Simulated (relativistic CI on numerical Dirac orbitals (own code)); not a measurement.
**One change at a time: Fm⁹⁷⁺**

Base calculation: Dirac-Coulomb-Breit CI, orbitals from a KLI potential per configuration, QED by a radiative potential, unscaled Slater integrals.

CI space (outside the closed core 1s2): 2s, 2p, 3s, 3p, 3d, 4s, 4p, 4d, 4f, 5s, 5p, 5d, 5f, 5g. Levels of other configurations are missing.

Variants: (1) valence Slater integrals scaled by 0.9. Shifts of the energy above 2s 2S_1/2, in eV, for the lowest level and the first level of each name with at least 55 % of one term (blank where a level changes its place among those of its configuration and J or its character, or is not in the variant):

```tsv
Level	Base	Δ(1)
2s 2S_1/2	0.0	0.0
2p 2P°_1/2	322.7	0.0
2p 2P°_3/2	6674.5	0.0
3s 2S_1/2	23306.6	0.0
3p 2P°_1/2	23387.0	0.0
3p 2P°_3/2	25287.6	0.0
3d 2D_3/2	25296.5	0.0
3d 2D_5/2	25750.0	0.0
4s 2S_1/2	31138.3	0.0
4p 2P°_1/2	31169.5	0.0
4p 2P°_3/2	31959.5	0.0
4d 2D_3/2	31963.5	0.0
4f 2F°_5/2	32156.6	0.0
4d 2D_5/2	32157.0	0.0
```

At this charge energies of transitions that change n are usually good to better than 1 %, and those within a shell (Δn = 0) to a few per cent.

Ionisation energy from the two ground configurations alone: base 40480.3 eV. The NIST ASD value (theoretical) is 40482.2 eV.

Of two timed runs behind this, the shorter took 0.6 s of wall time and the longer 0.61 s, on one thread (processor not recorded).
